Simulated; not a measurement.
Q: Species: Fl. Configuration: [Rn] 5f14 6d10 7s2 7p2 (a chosen configuration; the ground configuration is not known). Calculated with a radial shooting solver on a logarithmic mesh with Libxc functionals: scalar-relativistic Kohn-Sham, PBEsol, spin-unpolarised, spherical densities, point nucleus. Some entries of the table are withheld. Estimate them.

orbital,occ.,eigenvalue (eV),<r> (bohr),<r^2> (bohr^2)
1s,2,-203850.6,0.009357,0.0001292
2s,2,-41913.19,0.03943,0.001878
2p,6,-30717.68,0.04060,0.002036
3s,2,-11274.08,0.1035,0.01233
3p,6,-8303.948,0.1145,0.01527
3d,10,-6637.079,0.1060,0.01310
4s,2,-3250.824,0.2209,0.05513
4p,6,-2294.211,0.2512,0.07164
4d,10,-1660.775,0.2596,0.07738
4f,14,(1),0.2459,0.06960
5s,2,-860.9510,0.4346,0.2112
5p,6,-541.8674,0.5084,0.2899
5d,10,(2),0.5721,0.3704
6s,2,-165.0235,0.8771,0.8563
5f,14,-98.1922,0.6729,0.5245
6p,6,-77.4471,1.106,(3)
6d,10,-17.1067,1.546,2.751
7s,2,-15.8602,2.147,5.194
7p,2,-3.2259,3.590,15.00

A: 
(1) 4f eigenvalue (eV): -1081.484
(2) 5d eigenvalue (eV): -309.5534
(3) 6p <r^2> (bohr^2): 1.367

The run behind this needed 0.33 s of wall time on one thread (processor not recorded).
